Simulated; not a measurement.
Values are calculated unless marked as measured or tabulated.
Ds I, configuration [Rn] 5f14 6d9 7s1 (a chosen configuration; the ground configuration is not known).

Level of theory: Dirac Kohn-Sham, BLYP, spin-unpolarised, spherical densities, finite nucleus; open shells fill j = l - 1/2 first; Fermi nuclear charge, rms radius 6.05 fm (estimated from 0.836 A^(1/3) + 0.57 fm) (a radial shooting solver on a logarithmic mesh with Libxc functionals).

Energy parts (eV):
total: -1226244.94
kinetic: 1715193.99
electron-nucleus: -3363510.25
Hartree: 440557.08
exchange-correlation: -18485.76

Orbitals (lengths in bohr, moments of r in powers of bohr; r(90%) holds 90 % of the orbital's charge):
1s1/2: occ. 2; eigenvalue (eV) -182203.8; <r> 0.01017; r(90%) 0.0193; <r^2> 0.0001504
2s1/2: occ. 2; eigenvalue (eV) -36681.90; <r> 0.04172; r(90%) 0.0673; <r^2> 0.002141
2p1/2: occ. 2; eigenvalue (eV) -35725.89; <r> 0.03253; r(90%) 0.0569; <r^2> 0.001388
2p3/2: occ. 4; eigenvalue (eV) -25939.47; <r> 0.04556; r(90%) 0.0743; <r^2> 0.002537
3s1/2: occ. 2; eigenvalue (eV) -9768.307; <r> 0.1103; r(90%) 0.164; <r^2> 0.01411
3p1/2: occ. 2; eigenvalue (eV) -9298.620; <r> 0.1021; r(90%) 0.156; <r^2> 0.01234
3p3/2: occ. 4; eigenvalue (eV) -6943.160; <r> 0.1253; r(90%) 0.188; <r^2> 0.01831
3d3/2: occ. 4; eigenvalue (eV) -6201.405; <r> 0.1069; r(90%) 0.166; <r^2> 0.01342
3d5/2: occ. 6; eigenvalue (eV) -5789.466; <r> 0.1133; r(90%) 0.175; <r^2> 0.01495
4s1/2: occ. 2; eigenvalue (eV) -2752.541; <r> 0.2368; r(90%) 0.340; <r^2> 0.06356
4p1/2: occ. 2; eigenvalue (eV) -2523.389; <r> 0.2324; r(90%) 0.338; <r^2> 0.06174
4p3/2: occ. 4; eigenvalue (eV) -1857.614; <r> 0.2750; r(90%) 0.397; <r^2> 0.08600
4d3/2: occ. 4; eigenvalue (eV) -1499.091; <r> 0.2666; r(90%) 0.394; <r^2> 0.08192
4d5/2: occ. 6; eigenvalue (eV) -1389.436; <r> 0.2781; r(90%) 0.409; <r^2> 0.08889
4f5/2: occ. 6; eigenvalue (eV) -918.2826; <r> 0.2577; r(90%) 0.393; <r^2> 0.07670
4f7/2: occ. 8; eigenvalue (eV) -886.2795; <r> 0.2631; r(90%) 0.400; <r^2> 0.07978
5s1/2: occ. 2; eigenvalue (eV) -693.9411; <r> 0.4706; r(90%) 0.663; <r^2> 0.2480
5p1/2: occ. 2; eigenvalue (eV) -592.5767; <r> 0.4790; r(90%) 0.680; <r^2> 0.2580
5p3/2: occ. 4; eigenvalue (eV) -404.9953; <r> 0.5640; r(90%) 0.799; <r^2> 0.3571
5d3/2: occ. 4; eigenvalue (eV) -256.9250; <r> 0.5996; r(90%) 0.865; <r^2> 0.4076
5d5/2: occ. 6; eigenvalue (eV) -230.0883; <r> 0.6257; r(90%) 0.903; <r^2> 0.4438
5f5/2: occ. 6; eigenvalue (eV) -57.5269; <r> 0.7451; r(90%) 1.13; <r^2> 0.6491
5f7/2: occ. 8; eigenvalue (eV) -52.1692; <r> 0.7638; r(90%) 1.16; <r^2> 0.6828
6s1/2: occ. 2; eigenvalue (eV) -116.7919; <r> 0.9784; r(90%) 1.38; <r^2> 1.067
6p1/2: occ. 2; eigenvalue (eV) -81.5745; <r> 1.052; r(90%) 1.50; <r^2> 1.240
6p3/2: occ. 4; eigenvalue (eV) -45.0711; <r> 1.299; r(90%) 1.87; <r^2> 1.896
6d3/2: occ. 4; eigenvalue (eV) -7.0915; <r> 1.846; r(90%) 2.85; <r^2> 4.031
6d5/2: occ. 5; eigenvalue (eV) -4.6993; <r> 2.046; r(90%) 3.22; <r^2> 5.032
7s1/2: occ. 1; eigenvalue (eV) -7.9094; <r> 2.674; r(90%) 3.96; <r^2> 8.154
7p1/2: occ. 0; eigenvalue (eV) -2.2904; <r> 3.711; r(90%) 5.79; <r^2> 16.30

The highest occupied level is 6d5/2 at -4.699 eV. The electron density at the nucleus is 2.918e+07 e/bohr^3. Summed over all electrons, <r^2> = 80.57 bohr^2, which gives a Langevin (diamagnetic) susceptibility term of -63.8 x 10^-6 cm^3/mol.

The run behind this needed 0.43 s (wall time) on one thread (processor not recorded).
